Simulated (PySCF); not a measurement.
The aim was a calculation of C3H9O4Si, charge -1, singlet, geometry from GFN2-xTB (a state made from the parent by changing its charge) (in this run its highest filled SCF level lies above zero, so its values depend strongly on the basis, on diffuse functions most of all) with PySCF with R2SCAN/STO-3G.

PySCF was given this input:
```python
from pyscf import gto, scf, dft

mol = gto.Mole()
mol.atom = '''
    C    -0.280717    2.271701    0.274499
    O    -0.097605    1.297208   -0.689898
    Si    0.057916   -0.336045   -0.258671
    O     0.250470   -1.213060   -1.503094
    O    -1.245248   -0.634268    0.755269
    C    -2.447770   -0.797048    0.108669
    O     1.232541   -0.351976    0.939200
    C     2.522877   -0.239331    0.477709
    H    -0.365879    3.246103   -0.225453
    H    -1.192567    2.095166    0.860649
    H     0.562309    2.308769    0.977637
    H    -2.765289    0.130966   -0.387545
    H    -2.376718   -1.566705   -0.667132
    H    -3.213466   -1.087056    0.838986
    H     3.218364   -0.368283    1.316416
    H     2.700369    0.743637    0.018738
    H     2.734448   -0.993116   -0.287975
'''
mol.basis = 'sto-3g'
mol.charge = 0
mol.spin = 0
mol.verbose = 4
mol.build()

mf = dft.RKS(mol)
mf.xc = 'r2scan'
mf.kernel()
```

The log (banner, timings and long lists left out):

```
Traceback (most recent call last):
  File "input.py", line 27, in <module>
  File "site-packages/pyscf/gto/mole.py", line 2604, in build
  File "site-packages/pyscf/gto/mole.py", line 2392, in nelec
RuntimeError: Electron number 73 and spin 0 are not consistent
Note mol.spin = 2S = Nalpha - Nbeta, not 2S+1
```

Question: Find the mistake and give the fix.

Answer: The charge was typed as 0. The program stops before any SCF cycle: `RuntimeError: Electron number 73 and spin 0 are not consistent`. Mend: charge=-1.
```diff
 mol.basis = 'sto-3g'
-mol.charge = 0
+mol.charge = -1
 mol.spin = 0
```
The mended run converges to -700.88179 Eh.
